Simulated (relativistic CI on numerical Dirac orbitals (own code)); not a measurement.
**Line list: Electric-dipole lines, Hs⁹⁶⁺**

Computed by Dirac-Coulomb-Breit CI, separate exchange-only KLI orbitals for each configuration, model QED, unscaled Slater integrals (own radial code, finite nucleus).

Configuration list (outside the closed core [Ne]): 3s², 3s3p, 3p², 3s3d, 3d², 3p3d, 3p4s, 3s4s, 3d4s, 3s4p, 3s4d, 3s4f, 3s5s, 3s5p, 4s², 3s5d, 3s5f, 3s5g, 3s6s, 3s6p, 3s6d. Levels of other configurations are missing.

| λ vac (Å) | Lower | Upper | A (s⁻¹) | E lower (eV) | E upper (eV) |
| --- | --- | --- | --- | --- | --- |
| 1.7168 | 3s3p ³P°2 [5] | 3s4d ³D3 [46] | 6.20e+14 | 2749.9 | 9971.9 |
| 1.7305 | 3s3p ¹P°1 [6] | 3s4d ¹D2 [47] | 5.54e+14 | 2810.2 | 9974.8 |
| 1.7769 | 3p² ¹D2 [7] | 3s4f ³F°3 [49] | 4.95e+14 | 3064.0 | 10041.4 |
| 1.7857 | 3s3d ³D1 [9] | 3s4f ³F°2 [48] | 1.11e+15 | 3094.2 | 10037.2 |
| 1.7948 | 3s3d ³D2 [10] | 3s4f ³F°3 [49] | 7.74e+14 | 3133.2 | 10041.4 |
| 1.8895 | 3s3d ³D3 [13] | 3s4f ³F°4 [50] | 1.28e+15 | 3562.7 | 10124.4 |
| 1.8949 | 3s3d ¹D2 [14] | 3s4f ¹F°3 [51] | 1.21e+15 | 3590.4 | 10133.5 |
| 4.0608 | 3s4d ³D3 [46] | 3s5f ³F°4 [70] | 2.29e+14 | 9971.9 | 13025.1 |
| 4.1357 | 3s4f ³F°2 [48] | 3s5g ³G3 [72] | 3.58e+14 | 10037.2 | 13035.1 |
| 4.1413 | 3s4f ³F°3 [49] | 3s5g ³G4 [73] | 3.73e+14 | 10041.4 | 13035.2 |
| 4.2221 | 3s4f ³F°4 [50] | 3s5g ³G5 [74] | 3.79e+14 | 10124.4 | 13061.0 |
| 4.2334 | 3s4f ¹F°3 [51] | 3s5g ¹G4 [75] | 3.67e+14 | 10133.5 | 13062.3 |
| 4.3607 | 3s3p ³P°1 [3] | 3s3d ³D2 [10] | 1.60e+14 | 290.0 | 3133.2 |
| 4.3832 | 3s3p ³P°2 [5] | 3p² ³P2 [17] | 9.48e+13 | 2749.9 | 5578.6 |
| 4.3931 | 3p² ¹D2 [7] | 3p3d ³D°2 [19] | 8.04e+13 | 3064.0 | 5886.2 |
| 4.4057 | 3p3d ³F°3 [16] | 3d² ¹G4 [31] | 6.72e+13 | 3883.3 | 6697.5 |
| 4.4119 | 3s² ¹S0 [1] | 3s3p ¹P°1 [6] | 1.27e+14 | 0.0 | 2810.2 |
| 4.4686 | 3s3d ³D3 [13] | 3p3d ³F°4 [25] | 9.02e+13 | 3562.7 | 6337.3 |
| 4.4787 | 3s3p ¹P°1 [6] | 3p² ³P2 [17] | 9.26e+13 | 2810.2 | 5578.6 |
| 4.4798 | 3s3d ³D2 [10] | 3p3d ³F°3 [20] | 1.57e+14 | 3133.2 | 5900.8 |

Terms are leading LS components. Brackets give the number of a level in order of energy, since labels repeat. The list gives strong lines, with weight on those to low levels, without lines whose two gauges differ by over a factor of 2.5. Levels whose partners in the same complex of configurations lie outside the list can be far off, and so can their lines. Rates are taken at the computed energies, electric ones in the length gauge.

At this charge energies of transitions that change n are usually good to better than 1 %, and those within a shell (Δn = 0) to a few per cent.

LS names give the leading component of a level, which can be under half, so a name can repeat, a term be missing and a line seem to break the LS rules.

The calculation behind this took 1.2 s on one thread (processor not recorded).
